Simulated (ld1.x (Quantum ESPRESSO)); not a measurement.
Values are calculated unless marked as measured or tabulated.
Hardness and transferability of assorted potentials

Generated with ld1.x 7.5 (TM, RRKJ, ultrasoft, PAW), atompaw 4.2 or ONCVPSP 4.0.1. The cutoff is in Ry: for ld1.x and atompaw files where the sum of valence levels is converged to 10 mRy in a Bessel basis, for ONCV files where the hardest occupied wave has 1 mHa per electron of residual kinetic energy. The error is the largest all-electron minus pseudo excitation energy over each file’s own four to seven test configurations (ionisations up to +4, promotions, holes and added fractions of an electron), all of which were solved. The labels leave out finer settings (local radius, basis sizes, second energies), which also bear on the numbers. Spin-polarised tests are not counted. The rows are a selection from randomly drawn settings: files with unsolved tests, undetermined cutoffs or missed reference levels are left out.

A true bound ghost makes a file unfit for plane-wave use even where its test errors are small: the radial tests pick states by their node count and pass the ghost by.

```csv
element,potential,cutoff (Ry),largest error (meV),bound ghosts
Ni,"ultrasoft, PBE, scalar-relativistic, rc 2.35/3.60/1.60 (spd), local smoothed, core correction yes, reference 3d8 4s2 4p0",40,-220,none
Gd,"TM semilocal, Wu–Cohen, scalar-relativistic, rc 2.90/3.55/2.15 (spd), local s, core correction no, reference 5d2 6s1 6p0",15,+278,none
Hf,"TM, LDA (PZ), scalar-relativistic, rc 2.75/3.40/3.05 (spd), local d, core correction yes, reference 5d2 6s1.5 6p0.5",18,-35,s
Re,"TM, PBE, scalar-relativistic, rc 2.25/3.60/2.25 (spd), local s, core correction yes, reference 5d5 6s2 6p0",35,-678,none
Pa,"TM, BP86, scalar-relativistic, rc 2.70/3.75/3.95/1.20 (spdf), local smoothed, core correction yes, reference 5f2 6d1 7s2 7p0",110,-356,"s, p"
```

(1) Fill in the row for Be: TM, PBE, scalar-relativistic, rc 2.00/4.20/3.60 (spd), local s, core correction no, reference 2s2 2p0.

(2) Fill in the row for Ir: TM, PBE, scalar-relativistic, rc 2.25/1.10/1.90 (spd), local s, core correction no, reference 5p6 5d7 6s1.75 6p0.

(3) Fill in the row for Bi: TM semilocal, PBEsol, non-relativistic, rc 1.90/1.90/1.15 (spd), local d, core correction yes, reference 5d10 6s1.5 6p3.5.

Results:

(1) cutoff 10 Ry, largest error -175 meV, bound ghosts: none.

(2) cutoff 140 Ry, largest error -1403 meV, bound ghosts: none.

(3) cutoff 90 Ry, largest error -57 meV, bound ghosts: none.

Timing: 8 timed runs behind this needed 1.3 to 3.5 s of wall time each (median 2.5 s), on one thread (processor not recorded).
